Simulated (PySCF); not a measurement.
C7H9PSi.
SMILES with atom numbers: `[CH:1]#[C:2][p:3]1[c:4]([CH3:5])[cH:6][cH:7][c:8]1[SiH3:9]` (hydrogens: H10 on C1; H11, H12, H13 on C5; H14 on C6; H15 on C7; H16, H17, H18 on Si9)

Computed with PySCF at PBE0/pcSseg-1 and PBE0/def2-SVPD, non-relativistic, on one gas-phase PBE0-D3(BJ)/def2-SVP geometry that isn't relaxed in the solvent. The solvent is an IEF-PCM continuum (Bondi radii, 1.10 Å for H, scaled by 1.2). The model holds no explicit solvent molecules, cavitation or dispersion.

Gas phase at PBE0/pcSseg-1: HOMO -6.74 eV, LUMO -1.56 eV, dipole 1.73 D.

What does the continuum do to the energy, the frontier levels and the dipole at PBE0/pcSseg-1 in chloroform and water?

```
   solvent      ε  E(solvent) − E(gas) (kJ/mol)  polarisation term (kJ/mol)  distortion of the solute (kJ/mol)  HOMO (eV)  LUMO (eV)  dipole (D)
chloroform  4.711                        -13.00                      -14.25                               1.25      -6.73      -1.55        2.13
     water  78.36                        -19.04                      -21.85                               2.81      -6.76      -1.59        2.31
```

The first energy column is the sum of the next two and covers electrostatics alone. From chloroform to water the lowering changes by a factor 1.47, Onsager's factor (ε − 1)/(2ε + 1) by 1.38 and ε itself by 16.6.

Which radius a makes the point-dipole formula ΔE = −[(ε − 1)/(2ε + 1)]·μ²/a³ give the value in water, with the gas-phase dipole?

μ = 0.679 au and |ΔE| = 0.00725 Eh give a = 1.67 Å; the farthest nucleus lies 4.21 Å from the centroid of the nuclei, so such a sphere wouldn't even hold the nuclei. The formula assumes a rigid point dipole at the centre of a sphere.

Which Hirshfeld charges (PBE0/pcSseg-1) respond most in chloroform (means over atoms taken as equivalent)?

```csv
atoms,environment,gas (e),solvent (e),change
P3,ring phosphorus,+0.193,+0.181,-0.012
C2,alkyne carbon,-0.113,-0.123,-0.010
H10,alkyne hydrogen,+0.101,+0.111,+0.010
H14,hydrogen on carbon,+0.052,+0.059,+0.007
H15,hydrogen on carbon,+0.053,+0.060,+0.007
C8,unsaturated ring carbon,-0.155,-0.161,-0.006
H11/H12/H13,methyl hydrogen,+0.048,+0.051,+0.003
C1,terminal alkyne carbon,-0.092,-0.094,-0.002
Si9,SiH3 silicon,+0.294,+0.293,-0.001
C7,unsaturated ring CH carbon,-0.040,-0.039,+0.001
H16/H17/H18,Si–H hydrogen,-0.077,-0.078,-0.001
C4,unsaturated ring carbon,-0.031,-0.032,-0.001
```

Which Mayer bond orders change most in chloroform?

| bond | length (Å) | gas | solvent | change |
| --- | --- | --- | --- | --- |
| C1–C2 | 1.216 | 2.562 | 2.535 | -0.027 |
| C7–C8 | 1.365 | 1.715 | 1.708 | -0.007 |
| C1–H10 | 1.075 | 1.107 | 1.114 | +0.007 |
| C4–C6 | 1.359 | 1.687 | 1.682 | -0.005 |
| C2–P3 | 1.761 | 0.888 | 0.892 | +0.004 |
| C8–Si9 | 1.861 | 0.861 | 0.864 | +0.003 |
| C5–H11 | 1.102 | 0.942 | 0.939 | -0.003 |
| C5–H13 | 1.100 | 0.958 | 0.955 | -0.003 |

Gas phase at PBE0/def2-SVPD: HOMO -6.73 eV, LUMO -1.55 eV, dipole 1.75 D.

What does the continuum do to the energy, the frontier levels and the dipole at PBE0/def2-SVPD in chloroform?

```json
{"solvent": "chloroform", "ε": "4.711", "E(solvent) − E(gas) (kJ/mol)": "-12.06", "polarisation term (kJ/mol)": "-13.44", "distortion of the solute (kJ/mol)": "1.38", "HOMO (eV)": "-6.71", "LUMO (eV)": "-1.54", "dipole (D)": "2.21"}
```

How does the static polarisability (PBE0/def2-SVPD, frozen core, with the continuum's full static response) change?

| medium | isotropic (au) | principal values (au) | ⟨r²⟩ of the electrons (bohr²) |
| --- | --- | --- | --- |
| gas | 135.3 | 98.5, 152.2, 155.2 | 1755.6 |
| chloroform | 173.9 | 128.9, 192.3, 200.5 | 1753.8 |

The isotropic value in chloroform is 1.28 times the gas-phase one; no cavity-field correction is applied. ⟨r²⟩ is taken about the centre of nuclear charge.

Hardware: one thread of an Arm Neoverse V1, shared host with 32 logical CPUs at a one-minute load of 8.3. Cost: 36 s of wall time, 1.1 GiB resident at most. This is the whole shielding run at PBE0/pcSseg-1 in water, SCF included.
